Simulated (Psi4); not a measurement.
The Psi4 input:
```
memory 2 GB

molecule {
1 2
S    -0.00036152   -0.00213359    0.10390253
H    -0.03847239    1.00861520   -0.81100328
H     0.04425671   -0.97447779   -0.85143727
}

set {
  basis sto-3g
  reference uhf
  freeze_core true
  mp2_type conv
  scf_type pk
  puream true
  d_convergence 1e-8
}

energy('ccsd(t)')
print_variables()
```

### Question
Predict the number of basis functions from CCSD(T)/STO-3G run with Psi4 1.11.

### Answer
11

### Question
What total energy does CCSD(T)/STO-3G give?

### Answer
-394.1058 Eh

### Question
Predict the MP2 correlation energy from CCSD(T)/STO-3G.

### Answer
-0.0279 Eh

These values belong to the state on which the SCF converged, which isn't shown to be the lowest.
